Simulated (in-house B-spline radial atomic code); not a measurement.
Whole-atom quantities along the 46-electron series, configuration [Kr] 4d10. Breit and QED terms are first order and not part of the total energy; the density at the nucleus is averaged over the nuclear charge. Computed with a radial B-spline atomic code at the basis-set limit: Dirac-Hartree-Fock, average of the configuration, finite nuclei.

```json
{"ion": "Tm23+", "Z": "69", "E/Z² (Eh)": "-2.8068", "Σ<r²> (bohr²)": "6.0713", "n(0)/Z³ (bohr⁻³)": "2.6811", "Lamb diamagnetic shielding (ppm)": "8205.95", "repulsion over attraction": "0.11659", "Breit energy (eV)": "359.76", "self-energy (eV)": "292.2", "vacuum polarisation (eV)": "-49.028", "Dirac less non-relativistic energy (Eh)": "-635.13"}
{"ion": "Yb24+", "Z": "70", "E/Z² (Eh)": "-2.8225", "Σ<r²> (bohr²)": "5.7893", "n(0)/Z³ (bohr⁻³)": "2.7704", "Lamb diamagnetic shielding (ppm)": "8371.76", "repulsion over attraction": "0.11503", "Breit energy (eV)": "378", "self-energy (eV)": "308.47", "vacuum polarisation (eV)": "-52.49", "Dirac less non-relativistic energy (Eh)": "-677.45"}
{"ion": "Lu25+", "Z": "71", "E/Z² (Eh)": "-2.838", "Σ<r²> (bohr²)": "5.5267", "n(0)/Z³ (bohr⁻³)": "2.868", "Lamb diamagnetic shielding (ppm)": "8539.23", "repulsion over attraction": "0.1135", "Breit energy (eV)": "396.9", "self-energy (eV)": "325.47", "vacuum polarisation (eV)": "-56.171", "Dirac less non-relativistic energy (Eh)": "-722.03"}
{"ion": "Hf26+", "Z": "72", "E/Z² (Eh)": "-2.8535", "Σ<r²> (bohr²)": "5.2817", "n(0)/Z³ (bohr⁻³)": "2.9849", "Lamb diamagnetic shielding (ppm)": "8708.48", "repulsion over attraction": "0.11199", "Breit energy (eV)": "416.48", "self-energy (eV)": "343.24", "vacuum polarisation (eV)": "-60.095", "Dirac less non-relativistic energy (Eh)": "-769"}
{"ion": "Ta27+", "Z": "73", "E/Z² (Eh)": "-2.8688", "Σ<r²> (bohr²)": "5.0526", "n(0)/Z³ (bohr⁻³)": "3.1034", "Lamb diamagnetic shielding (ppm)": "8879.48", "repulsion over attraction": "0.1105", "Breit energy (eV)": "436.76", "self-energy (eV)": "361.81", "vacuum polarisation (eV)": "-64.261", "Dirac less non-relativistic energy (Eh)": "-818.39"}
{"ion": "W28+", "Z": "74", "E/Z² (Eh)": "-2.884", "Σ<r²> (bohr²)": "4.838", "n(0)/Z³ (bohr⁻³)": "3.2258", "Lamb diamagnetic shielding (ppm)": "9052.31", "repulsion over attraction": "0.10904", "Breit energy (eV)": "457.74", "self-energy (eV)": "381.21", "vacuum polarisation (eV)": "-68.683", "Dirac less non-relativistic energy (Eh)": "-870.33"}
{"ion": "Re29+", "Z": "75", "E/Z² (Eh)": "-2.8991", "Σ<r²> (bohr²)": "4.6368", "n(0)/Z³ (bohr⁻³)": "3.3572", "Lamb diamagnetic shielding (ppm)": "9227.07", "repulsion over attraction": "0.1076", "Breit energy (eV)": "479.44", "self-energy (eV)": "401.48", "vacuum polarisation (eV)": "-73.383", "Dirac less non-relativistic energy (Eh)": "-924.93"}
{"ion": "Os30+", "Z": "76", "E/Z² (Eh)": "-2.9142", "Σ<r²> (bohr²)": "4.4478", "n(0)/Z³ (bohr⁻³)": "3.4865", "Lamb diamagnetic shielding (ppm)": "9403.77", "repulsion over attraction": "0.10619", "Breit energy (eV)": "501.89", "self-energy (eV)": "422.64", "vacuum polarisation (eV)": "-78.365", "Dirac less non-relativistic energy (Eh)": "-982.25"}
{"ion": "Ir31+", "Z": "77", "E/Z² (Eh)": "-2.9292", "Σ<r²> (bohr²)": "4.2699", "n(0)/Z³ (bohr⁻³)": "3.6356", "Lamb diamagnetic shielding (ppm)": "9582.61", "repulsion over attraction": "0.10479", "Breit energy (eV)": "525.11", "self-energy (eV)": "444.74", "vacuum polarisation (eV)": "-83.673", "Dirac less non-relativistic energy (Eh)": "-1042.49"}
{"ion": "Pt32+", "Z": "78", "E/Z² (Eh)": "-2.9441", "Σ<r²> (bohr²)": "4.1024", "n(0)/Z³ (bohr⁻³)": "3.7842", "Lamb diamagnetic shielding (ppm)": "9763.56", "repulsion over attraction": "0.10342", "Breit energy (eV)": "549.1", "self-energy (eV)": "467.81", "vacuum polarisation (eV)": "-89.3", "Dirac less non-relativistic energy (Eh)": "-1105.7"}
{"ion": "Au33+", "Z": "79", "E/Z² (Eh)": "-2.959", "Σ<r²> (bohr²)": "3.9444", "n(0)/Z³ (bohr⁻³)": "3.9448", "Lamb diamagnetic shielding (ppm)": "9946.77", "repulsion over attraction": "0.10206", "Breit energy (eV)": "573.9", "self-energy (eV)": "491.9", "vacuum polarisation (eV)": "-95.282", "Dirac less non-relativistic energy (Eh)": "-1172.04"}
{"ion": "Hg34+", "Z": "80", "E/Z² (Eh)": "-2.9738", "Σ<r²> (bohr²)": "3.7952", "n(0)/Z³ (bohr⁻³)": "4.1088", "Lamb diamagnetic shielding (ppm)": "10132.3", "repulsion over attraction": "0.10073", "Breit energy (eV)": "599.52", "self-energy (eV)": "517.06", "vacuum polarisation (eV)": "-101.63", "Dirac less non-relativistic energy (Eh)": "-1241.61"}
{"ion": "Tl35+", "Z": "81", "E/Z² (Eh)": "-2.9887", "Σ<r²> (bohr²)": "3.654", "n(0)/Z³ (bohr⁻³)": "4.2872", "Lamb diamagnetic shielding (ppm)": "10320.3", "repulsion over attraction": "0.099413", "Breit energy (eV)": "625.99", "self-energy (eV)": "543.34", "vacuum polarisation (eV)": "-108.38", "Dirac less non-relativistic energy (Eh)": "-1314.58"}
{"ion": "Pb36+", "Z": "82", "E/Z² (Eh)": "-3.0035", "Σ<r²> (bohr²)": "3.5205", "n(0)/Z³ (bohr⁻³)": "4.4706", "Lamb diamagnetic shielding (ppm)": "10510.7", "repulsion over attraction": "0.098116", "Breit energy (eV)": "653.32", "self-energy (eV)": "570.78", "vacuum polarisation (eV)": "-115.55", "Dirac less non-relativistic energy (Eh)": "-1391.05"}
{"ion": "Bi37+", "Z": "83", "E/Z² (Eh)": "-3.0183", "Σ<r²> (bohr²)": "3.3939", "n(0)/Z³ (bohr⁻³)": "4.6662", "Lamb diamagnetic shielding (ppm)": "10703.8", "repulsion over attraction": "0.096837", "Breit energy (eV)": "681.54", "self-energy (eV)": "599.42", "vacuum polarisation (eV)": "-123.16", "Dirac less non-relativistic energy (Eh)": "-1471.19"}
{"ion": "Po38+", "Z": "84", "E/Z² (Eh)": "-3.033", "Σ<r²> (bohr²)": "3.2738", "n(0)/Z³ (bohr⁻³)": "4.8641", "Lamb diamagnetic shielding (ppm)": "10899.6", "repulsion over attraction": "0.095577", "Breit energy (eV)": "710.67", "self-energy (eV)": "629.32", "vacuum polarisation (eV)": "-131.24", "Dirac less non-relativistic energy (Eh)": "-1555.1"}
{"ion": "At39+", "Z": "85", "E/Z² (Eh)": "-3.0479", "Σ<r²> (bohr²)": "3.1598", "n(0)/Z³ (bohr⁻³)": "5.1006", "Lamb diamagnetic shielding (ppm)": "11098.5", "repulsion over attraction": "0.094331", "Breit energy (eV)": "740.74", "self-energy (eV)": "660.53", "vacuum polarisation (eV)": "-139.88", "Dirac less non-relativistic energy (Eh)": "-1643.12"}
{"ion": "Rn40+", "Z": "86", "E/Z² (Eh)": "-3.0626", "Σ<r²> (bohr²)": "3.0514", "n(0)/Z³ (bohr⁻³)": "5.2716", "Lamb diamagnetic shielding (ppm)": "11299.7", "repulsion over attraction": "0.093107", "Breit energy (eV)": "771.74", "self-energy (eV)": "693.08", "vacuum polarisation (eV)": "-148.9", "Dirac less non-relativistic energy (Eh)": "-1734.86"}
{"ion": "Fr41+", "Z": "87", "E/Z² (Eh)": "-3.0775", "Σ<r²> (bohr²)": "2.9483", "n(0)/Z³ (bohr⁻³)": "5.5202", "Lamb diamagnetic shielding (ppm)": "11504.6", "repulsion over attraction": "0.091894", "Breit energy (eV)": "803.76", "self-energy (eV)": "727.07", "vacuum polarisation (eV)": "-158.64", "Dirac less non-relativistic energy (Eh)": "-1831.25"}
{"ion": "Ra42+", "Z": "88", "E/Z² (Eh)": "-3.0924", "Σ<r²> (bohr²)": "2.8501", "n(0)/Z³ (bohr⁻³)": "5.7722", "Lamb diamagnetic shielding (ppm)": "11712.6", "repulsion over attraction": "0.090697", "Breit energy (eV)": "836.79", "self-energy (eV)": "762.59", "vacuum polarisation (eV)": "-168.96", "Dirac less non-relativistic energy (Eh)": "-1932.06"}
```

(1) With what power of Z does the column «vacuum polarisation (eV)» change over this range?

## Answers

(1) A fit of the logarithm of its size against log Z from Z = 69 to 88 has slope 5.08.

Cost: 40 timed runs behind this took 0.04 to 1.1 s of wall time each (median 0.27 s), on one thread (processor not recorded).
